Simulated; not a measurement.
Ideal-gas functions of ClFH4OSiSn (`[F][SnH]([Cl])[O][SiH3]`) at 500 K and 1 bar, from a frequency run at PBE0-D4/def2-TZVP.

Molar mass 221.28 g/mol, point group C1 (symmetry number 1), electronic degeneracy 1, moments of inertia 223.922, 419.693, 531.166 u Å². Harmonic wavenumbers (cm⁻¹, unscaled): 19, 38, 73, 139, 166, 194, 390, 483, 537, 545, 640, 717, 736, 951, 958, 975, 1005, 2027, 2220, 2233, 2234.

Use S(trans) = R[1.5 ln M + 2.5 ln T − 1.1517]; rotational temperatures θ = 24.2544 K / I; S(rot) = R[ln(√π/σ · √(T³/θAθBθC)) + 1.5]; for each mode x = 1.438777 ν̃/T, S = R[x/(eˣ − 1) − ln(1 − e⁻ˣ)] and H = RT x/(eˣ − 1); 1 cm⁻¹ = 0.0119627 kJ/mol; R = 8.31446 J/(mol·K).

Question: By hand: the entropy, in J/(mol·K).

Answer: Translation 186.9. Rotation: θ = 0.1083, 0.0578, 0.0457 K, giving 128.7. Vibration, mode by mode: 32.48, 26.72, 21.30, 15.99, 14.54, 13.27, 7.78, 6.22, 5.48, 5.38, 4.32, 3.63, 3.47, 2.13, 2.10, 2.02, 1.89, 0.17, 0.10, 0.10, 0.10, in all 169.2. Electronic 0.0. Sum 484.8 J/(mol·K).

Question: By hand: H − E and G − E in kJ/mol, counted from the electronic energy.

Answer: Zero-point energy ½ × 17280 × 0.0119627 = 103.4; thermal vibration 36.2; translation, rotation and pV give 4 RT = 16.6. H − E = 156.2 kJ/mol, and G − E = 156.2 − 500 × 484.8/1000 = -86.2 kJ/mol.

Vibration gives 35 % of the entropy, 96.5 J/(mol·K) of it from the modes under 150 cm⁻¹: soft modes count most, and the harmonic formula is weakest for them. The sum counts one conformer and one mirror image; others add a mixing term.

Wall times of runs on this molecule (9 atoms): PBE0-D4/def2-TZVP relaxation, 56 s; PBE0-D4/def2-TZVP vibrational analysis, 63 s. They ran on 4 threads of AMD EPYC 9R45. The hosts were shared, so the times are rough. The program was a development build.
